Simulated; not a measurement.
A set of 12 reactions (group exchange), with CCSD(T)/CBS values in kJ/mol:

```
                                                                              reaction      ΔE
                                       `NCB(O)Cl` + `C=C=CCO` → `NCB(O)O` + `C=C=CCCl`   -82.0
                                   `C[SiH2][SiH](O)F` + CH₄ → `C[SiH2][SiH](C)F` + H₂O   106.9
`CC(C)(C)[NH][Sn]([Cl])([Cl])[Cl]` + `C#N` → `N#[C][Sn]([Cl])([Cl])[Cl]` + `CC(C)(C)N`    21.2
                          `O[Si](O)(O)[TeH]` + `[SbH3]` → `[SbH2][TeH]` + `O[SiH](O)O`   -27.5
                           `N[SiH](O)[SiH2]F` + `NCNCO` → `NC[SiH](N)O` + `OCN[SiH2]F`  -133.4
                                                 `C#CCOCC` + `COC` → `C#CCOC` + `CCOC`     4.8
                             `[BH2][AlH][OH]` + `N#COCF` → `[OH][AlH][CH2]F` + `BOC#N`  -190.9
                     `F/C(=C/Cl)C[SiH3]` + `O[AsH]O` → `O[AsH][SiH3]` + `OC/C(F)=C/Cl`    79.5
                                   `O=C[SiH2]F` + `F[SiH3]` → `O=C[SiH2][SiH2]F` + H–F   131.4
                       `O[Si]1(F)O[SiH2]1` + `C=CCCF` → `F[Si]1(F)O[SiH2]1` + `C=CCCO`   -29.8
                 `[NH2][Sn]([F])([Cl])[Cl]` + `C#N` → `N#[C][Sn]([F])([Cl])[Cl]` + NH₃     8.8
                   `N[SiH](F)[SiH2]O` + `CC1(F)CO1` → `C[SiH](F)[SiH2]O` + `NC1(F)CO1`    81.4
```

Gas-phase electronic energies from the program, PBE0-D4/def2-TZVP geometries. CCSD(T)/CBS is the MP2 limit (def2-TZVPP, def2-QZVPP) plus CCSD(T) − MP2 in def2-TZVPP, frozen cores. This one scheme is used for every species. Double bonds are as drawn, so ΔE can hold a change between cis and trans. DFT in def2-TZVPP. Elements past krypton have def2 core potentials. For As, Sb, Sn, Te outer-core shells are correlated without core-valence functions, which leaves a few kJ/mol of doubt a bond. Scalar relativity is left out up to krypton. Each species was taken in one conformer, which may not be the lowest.

Give the mean, mean absolute and largest difference (level minus CCSD(T)/CBS, kJ/mol) for: ωB97X-V, ωB97M-V, B2PLYP, PBE, r2SCAN, HF/def2-TZVPP, MP2/def2-TZVPP, SCS-MP2/def2-TZVPP, CCSD/def2-TZVPP, CCSD(T)/def2-TZVPP, SCS-MP2/def2-QZVPP, HF/CBS(def2), MP2/CBS(def2), CCSD/CBS(def2). (An estimate is asked.)

Computed: 
| level | mean | mean absolute | largest |
| --- | --- | --- | --- |
| ωB97X-V | 1.8 | 4.4 | 7.8 |
| ωB97M-V | 0.4 | 3.2 | 7.1 |
| B2PLYP | 0.5 | 4.0 | -12.4 |
| PBE | -1.3 | 8.9 | 24.3 |
| r2SCAN | 1.0 | 4.1 | -7.9 |
| HF/def2-TZVPP | 1.1 | 11.5 | 34.1 |
| MP2/def2-TZVPP | 0.8 | 3.7 | 9.1 |
| SCS-MP2/def2-TZVPP | 1.3 | 4.0 | 15.4 |
| CCSD/def2-TZVPP | 0.4 | 3.8 | -9.5 |
| CCSD(T)/def2-TZVPP | 0.6 | 2.9 | 7.7 |
| SCS-MP2/def2-QZVPP | 0.9 | 4.4 | 15.3 |
| HF/CBS(def2) | 1.1 | 11.5 | 37.2 |
| MP2/CBS(def2) | 0.2 | 4.7 | 10.9 |
| CCSD/CBS(def2) | -0.2 | 1.6 | 4.6 |

The largest T1 diagnostic in the set is 0.016, for `BOC#N` (customary mark 0.02).

CCSD(T)/CBS is a level of theory with its own doubt, and the functionals carry their triple-zeta basis error, so these figures describe this set and don't rank the functionals.

Wall times of runs on species here (2 to 19 atoms): PBE0-D4/def2-TZVPP single point (47 runs), 0.15 to 9.1 s each on 2 to 6 threads, plus one NVIDIA H100 GPU for 2 of the runs; B97M-V/def2-TZVPP single point (35 runs), 0.45 to 75 s each on 2 to 6 threads, plus one NVIDIA H100 GPU for one of the runs; wB97M-V/def2-TZVPP single point (47 runs), 0.55 to 28 s each on 2 to 6 threads, plus one NVIDIA H100 GPU for 2 of the runs; MP2/def2-QZVPP single point (38 runs), 4.5 to 74 s each on 2 to 6 threads, plus one NVIDIA H100 GPU for 3 of the runs; PBE0-D4/def2-TZVP relaxation (47 runs), 0.76 s to 2.3 min each on 2 to 6 threads, plus one NVIDIA H100 GPU for 4 of the runs; PBE0-D4/def2-TZVP vibrational analysis (34 runs), 0.8 s to 11 min each on 2 to 4 threads. They ran on various AMD EPYC, Arm Neoverse and Intel Xeon processors (where recorded). Some hosts and some GPUs were shared, so the times are rough. The program was a development build.
